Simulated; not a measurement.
Starting geometry of a relaxation: BH2, start shape: linear.

```xyz
3

B      0.0000     0.0000     0.0000
H      0.0000     0.0000     1.1558
H      0.0000     0.0000    -1.1558
```
Charge 0, spin multiplicity 2.

Level of theory: frozen-core CCSD(T)/def2-TZVP, unrestricted.

After 3 energy evaluations the energy has fallen by 0.20 kcal/mol and the intended bonds are there, in a shape that is linear. The end point (D∞h): first-order saddle, 1022i cm⁻¹. The lowest imaginary mode moves mainly H2, H3. The symmetry of the start probably held the run here.
Pushed off the saddle, the structure relaxes by a further 7.96 kcal/mol and now the bonds are those of the previous point, in a shape that is bent, 129° (now against before: sorted bond angles differing by up to 51°). The end point (C2v): minimum.

Final geometry:
```xyz
3

B      0.2209     0.0000     0.0000
H     -0.2918     0.0000     1.0748
H     -0.2918     0.0000    -1.0748
```

At the end point <S²> of the reference = 0.75. At the first point: This linear structure has bending modes that are not degenerate, as happens for one component of a Π or Δ state; one real determinant describes such a state only in part. The multiplicity was held at 2 throughout, that of the ground state of BH2. Bonds are judged by distance (1.2 times the sum of covalent radii, 1.32 for bridging hydrogen, 1.5 where pieces are held stiffly; atoms across a flat four-ring of two O, N, S or halogen bridges, and doubly bridged s-block atoms, are not joined).
